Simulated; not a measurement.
Species: C II. Configuration: [He] 2s2 2p1 (the NIST ground configuration). All-electron calculation, scalar-relativistic Kohn-Sham, r2SCAN, spin-polarised, spherical densities, finite nucleus; open shells are filled with parallel spins first; meta-GGA in the generalised Kohn-Sham scheme; Fermi nuclear charge, rms radius 2.4702 fm. Program: a radial shooting solver on a logarithmic mesh with Libxc functionals.

Radial electron density D(r) = 4 pi r^2 rho(r):

r (bohr)  D(r) (e/bohr)  spin D(r)
0.01143          0.1857  0.0000255
0.01408          0.2727  0.0000380
0.01733          0.3973  0.0000568
0.02117          0.5659  0.0000840
0.02607          0.8087   0.000127
0.03209           1.140   0.000195
0.03951           1.581   0.000307
0.04865           2.149   0.000498
0.0599            2.848   0.000839
0.07375           3.661    0.00147
0.0908            4.533    0.00266
0.1109            5.334    0.00484
0.1365            5.982    0.00910
0.1681            6.273     0.0171
0.207             6.061     0.0315
0.2548            5.309     0.0566
0.3138            4.148     0.0976
0.3863            2.880      0.160
0.4756            1.878      0.249
0.5809            1.416      0.361
0.7153            1.468      0.488
0.8806            1.812      0.600
1.084             2.076      0.646
1.335             1.996      0.599
1.644             1.553      0.467
2.024            0.9526      0.297
2.491            0.4453      0.149
3.043            0.1595     0.0594
3.747           0.03847     0.0166
4.613          0.006169    0.00320
5.68          0.0006219   0.000394

D(r) has 2 maxima, at r = 0.172, 1.16 bohr, and minima at 0.629 bohr, inside which lie 2.11 electrons.

The run behind this needed 0.11 s (wall time) on one thread (processor not recorded).
